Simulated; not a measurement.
Reactions of C₃H₉CdNS, SMILES `C[S][Cd][N](C)C`.

Computed with an electronic-structure code on PBE0-D4/def2-TZVP structures; ΔE is electronic, products minus reactants. CCSD(T)/CBS adds triple-zeta CCSD(T) − MP2 to the extrapolated MP2 energy (def2 sets, frozen cores). This one scheme is used for every species, atoms too. Functionals use def2-TZVPP. No spin–orbit coupling; open shells (•) take unrestricted orbitals. Spin–orbit coupling would lower the free atoms: a little for C, S. def2 core potentials past Kr. Bonds to Br, Cd, Ge are less sure, by a few kJ/mol each and by 10 to 20 or more in all where they break to atoms, as the def2 sets lack core-valence functions. Scalar relativity is left out up to krypton. Each species was taken in one conformer, which may not be the lowest.

```tsv
reaction	r2SCAN-D4 (eV)
`C[S][Cd][N](C)C` → `[CH2]` (triplet) + `C[N](C)[Cd][SH]`	4.02
`C[S][Cd][N](C)C` + `C=C(C)C(=O)O` → `C=C(C)C(=O)OC` + `C[N](C)[Cd][SH]`	0.16
`C[S][Cd][N](C)C` + H₂S → `C[N](C)[Cd][SH]` + CH₃SH	-0.13
`C[S][Cd][N](C)C` + `[GeH3][Br]` → `[CH3][GeH2][Br]` + `C[N](C)[Cd][SH]`	-0.67
`C[S][Cd][N](C)C` + HCl → `C[S][Cd][Cl]` + `CNC`	-1.51
`C[S][Cd][N](C)C` + H–F → `C[S][Cd][F]` + `CNC`	-0.71
`C[S][Cd][N](C)C` + `CNC` → `C[N](C)[Cd][N](C)C` + CH₃SH	1.07
`C[S][Cd][N](C)C` → 3 C• + Cd (atom) + 9 H• + N• + S•	53.18
`C[S][Cd][N](C)C` + NH₃ → `C[S][Cd][NH2]` + `CNC`	-0.11
`C[S][Cd][N](C)C` + CH₃SH → `C[S][Cd][S]C` + `CNC`	-1.06
```

Q: Give the CCSD(T)/CBS values in the same order. (Estimate.)

A: Computed: 4.23, 0.16, -0.14, -0.71, -1.52, -0.62, 1.08, 52.97, -0.12, -1.07 eV.

Largest T1 diagnostic: 0.015, for Cd (atom).

Wall-clock times of runs on species here (2 to 19 atoms): PBE0-D4/def2-TZVPP single point (18 runs), 0.15 to 13 s each on 2 to 4 threads, plus one NVIDIA H100 GPU for 5 of the runs; PBE0-D4/def2-TZVP vibrational analysis (14 runs), 1.2 s to 3.4 min each on 2 to 4 threads, plus one NVIDIA H100 GPU for one of the runs. They ran on various AMD EPYC, Arm Neoverse and Intel Xeon processors (where recorded). Some hosts and some GPUs were shared with other jobs. The program was a development build.
